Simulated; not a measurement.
Values are calculated unless marked as measured or tabulated.
All-electron atom: Se2+ in [Ar] 3d10 4s2 4p2. Code: a radial shooting solver on a logarithmic mesh with Libxc functionals. Model: Dirac Kohn-Sham, LDA (Slater exchange, Perdew-Wang correlation), spin-unpolarised, spherical densities, point nucleus; open shells fill j = l - 1/2 first.

Radial electron density D(r) = 4 pi r^2 rho(r):

| r (bohr) | D(r) (e/bohr) |
|---|---|
| 0.002625 | 2.318 |
| 0.003031 | 2.980 |
| 0.003501 | 3.815 |
| 0.004043 | 4.861 |
| 0.004669 | 6.157 |
| 0.005393 | 7.749 |
| 0.006228 | 9.678 |
| 0.007192 | 11.98 |
| 0.008306 | 14.69 |
| 0.009593 | 17.79 |
| 0.01108 | 21.27 |
| 0.01279 | 25.04 |
| 0.01478 | 28.97 |
| 0.01707 | 32.86 |
| 0.01971 | 36.43 |
| 0.02276 | 39.37 |
| 0.02629 | 41.37 |
| 0.03036 | 42.19 |
| 0.03506 | 41.73 |
| 0.04049 | 40.14 |
| 0.04676 | 37.89 |
| 0.054 | 35.72 |
| 0.06237 | 34.49 |
| 0.07203 | 34.97 |
| 0.08318 | 37.46 |
| 0.09607 | 41.54 |
| 0.1109 | 45.97 |
| 0.1281 | 49.04 |
| 0.1492 | 49.08 |
| 0.1723 | 45.44 |
| 0.1989 | 39.12 |
| 0.2298 | 32.32 |
| 0.2653 | 27.56 |
| 0.3064 | 26.40 |
| 0.3539 | 28.41 |
| 0.4087 | 31.44 |
| 0.472 | 32.83 |
| 0.5451 | 30.96 |
| 0.6296 | 26.00 |
| 0.7271 | 19.49 |
| 0.8397 | 13.28 |
| 0.9697 | 8.630 |
| 1.12 | 5.799 |
| 1.293 | 4.337 |
| 1.494 | 3.553 |
| 1.725 | 2.917 |
| 1.992 | 2.215 |
| 2.301 | 1.485 |
| 2.657 | 0.8545 |
| 3.069 | 0.4139 |
| 3.544 | 0.1654 |
| 4.093 | 0.05327 |
| 4.727 | 0.01348 |
| 5.459 | 0.002597 |
| 6.305 | 0.0003666 |

D(r) has 3 maxima, at r = 0.0308, 0.139, 0.468 bohr, and minima at 0.0649, 0.299 bohr, inside which lie 2.09, 11.04 electrons.

Time and hardware: the calculation behind this took 0.17 s of wall time on one thread (processor not recorded).
